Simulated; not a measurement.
Reactions of Cl₂GeH₄Si (`Cl[SiH2][GeH2][Cl]`).

Computed with an electronic-structure code on PBE0-D4/def2-TZVP structures; ΔE is electronic, products minus reactants. CCSD(T)/CBS is the MP2 limit (def2-TZVPP, def2-QZVPP) plus CCSD(T) − MP2 in def2-TZVPP, frozen cores. This one scheme is used for every species. For Ge outer-core shells are correlated without core-valence functions, which leaves a few kJ/mol of doubt a bond. Scalar relativity is left out up to krypton. Each species was taken in one conformer, which may not be the lowest.

(1) Order these by ΔE at CCSD(T)/CBS, lowest first. (Best estimate.)
A. `Cl[SiH2][GeH2][Cl]` + NH₃ → `N[SiH2][GeH2][Cl]` + HCl
B. `Cl[SiH2][GeH2][Cl]` + CH₃OH → `CO[SiH2]Cl` + `[Cl][GeH3]`
C. `Cl[SiH2][GeH2][Cl]` → `[Cl][GeH3]` + `[SiH]Cl`
D. `Cl[SiH2][GeH2][Cl]` + H–F → `[F][GeH2][SiH2]Cl` + HCl
E. `Cl[SiH2][GeH2][Cl]` + H₂ → `[SiH3][GeH2][Cl]` + HCl

Largest T1 diagnostic: 0.013, for `[SiH]Cl`.

Answers

(1) B (-21.9 kcal/mol), D (+6.9 kcal/mol), A (+11.4 kcal/mol), E (+16.7 kcal/mol), C (+50.3 kcal/mol).

Wall-clock times of runs on species here (2 to 10 atoms): PBE0-D4/def2-TZVPP single point (12 runs), 0.05 to 6.5 s each; MP2/def2-QZVPP single point (6 runs), 6 to 39 s each. They ran on 2 to 4 threads of AMD EPYC 7R13 or Arm Neoverse V2 (where recorded). Some hosts were shared with other jobs. The program was a development build.
